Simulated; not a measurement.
A series at Ge: from `N#[C][Ge]([F])([F])[F]`, ligands are replaced one by one, each step taking up HCl and setting free H–F; n counts the steps. PBE0-D4/def2-TZVP geometries.

CBS adds triple-zeta CCSD(T) − MP2 to the MP2 limit, frozen cores; atoms without spin–orbit coupling. Outer-core shells of Ge are correlated without core-valence functions. Scalar relativity is left out up to krypton. Spin–orbit coupling is left out.

```json
{"n": "0", "molecule": "`N#[C][Ge]([F])([F])[F]`", "atomization energy, CCSD(T)/CBS (kJ/mol)": "?"}
{"n": "1", "molecule": "`N#[C][Ge]([F])([F])[Cl]`", "atomization energy, CCSD(T)/CBS (kJ/mol)": "2455.9"}
{"n": "2", "molecule": "`N#[C][Ge]([F])([Cl])[Cl]`", "atomization energy, CCSD(T)/CBS (kJ/mol)": "2323.4"}
{"n": "3", "molecule": "`N#[C][Ge]([Cl])([Cl])[Cl]`", "atomization energy, CCSD(T)/CBS (kJ/mol)": "2191.6"}
```

Q: By hand: fit a straight line y = ȳ + b (n − n̄) to the 3 given rows and predict n = 0.

A: n̄ = 2.000, ȳ = 2323.63; Σ(n − n̄)(y − ȳ) = -264.30, Σ(n − n̄)² = 2.000, so b = -132.15 kJ/mol a step. Prediction: 2323.63 + (-132.15) × (-2.000) = 2587.9 kJ/mol.

Q: By hand: compare with the computed value, 2588.1 kJ/mol, and give the steps along the whole series.

A: The line misses by 0.2 kJ/mol (computed minus predicted). Steps: -132.2, -132.5, -131.8 kJ/mol.

The steps differ by at most 0.7 kJ/mol, 0.5 % of a mean step, so the ligands' effects nearly add and a line is close. The miss is 0.1 % of the series' range. The energies themselves are unsure by some kJ/mol a bond, though much of that is common to the series.

Wall-clock times of runs on species here (6 atoms): PBE0-D4/def2-TZVP relaxation (4 runs), 12 to 29 s each; PBE0-D4/def2-TZVP vibrational analysis (4 runs), 44 s to 2.1 min each. They ran on 4 threads of Arm Neoverse V2 or Intel Xeon 6975P-C (where recorded). Some hosts were shared, so the times are rough. The program was a development build.
